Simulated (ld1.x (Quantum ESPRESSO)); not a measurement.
# Plane-wave convergence, TM potential for Mn (Z = 25)

manganese (Mn), norm-conserving Troullier–Martins (Kleinman–Bylander form), made with ld1.x (Quantum ESPRESSO) 7.5 (PBE, scalar-relativistic). Core [Ar], reference 3d5 4s0 4p0 (charge +2). Waves: 4s (bound, empty): rc 2.45 bohr; 4p (bound, empty): rc 0.90 bohr; 3d (bound): rc 1.50 bohr. Local part: all-electron potential smoothed inside 1.25 bohr (lloc = -1). Core correction: none.

The pseudo-atom Hamiltonian at the reference potential is diagonalised in spherical Bessel functions j_l(qr) that vanish at 20 bohr, with q² up to the cutoff. All-electron valence levels (Ry): 4s -1.4286, 4p -1.0212, 3d -1.7873.

Problem. How do the lowest levels (Ry) of each channel move with the cutoff, and are there ghosts?

Solution.

| cutoff (Ry) | s #1 | s #2 | s #3 | p #1 | p #2 | d #1 | d #2 | f #1 | f #2 | Σ f·Δε (mRy) |
| --- | --- | --- | --- | --- | --- | --- | --- | --- | --- | --- |
| 8 | -1.5778 | -1.4049 | -0.5345 | -2.9187 | -0.7495 | -0.7178 | -0.3257 | -0.2770 | -0.1577 | 5347.7 |
| 18 | -5.2385 | -1.4279 | -0.5383 | -4.5016 | -0.9283 | -0.8388 | -0.3646 | -0.2773 | -0.1580 | 4742.6 |
| 40 | -6.3837 | -1.4286 | -0.5388 | -5.2912 | -1.0160 | -1.2451 | -0.4574 | -0.2773 | -0.1580 | 2711.2 |
| 60 | -6.4455 | -1.4286 | -0.5389 | -5.3156 | -1.0203 | -1.6462 | -0.5069 | -0.2773 | -0.1580 | 705.9 |
| 110 | -6.4506 | -1.4286 | -0.5389 | -5.3317 | -1.0210 | -1.7870 | -0.5192 | -0.2773 | -0.1580 | 1.8 |
| 180 | -6.4507 | -1.4286 | -0.5389 | -5.3338 | -1.0211 | -1.7873 | -0.5193 | -0.2773 | -0.1580 | 0.4 |
| 400 | -6.4507 | -1.4286 | -0.5389 | -5.3344 | -1.0211 | -1.7873 | -0.5193 | -0.2773 | -0.1580 | 0.0 |

Result: ghost states, extra bound levels that the all-electron valence spectrum of the same l lacks: s at -87.8 eV, p at -72.6 eV (a true bound ghost makes a file unfit for plane-wave use); 10 mRy is reached at 100 Ry and 1 mRy at 140 Ry.

2 of 7 tests not solved or not reliable.

The calculation behind this took 1.6 s (wall time) on one thread (processor not recorded).
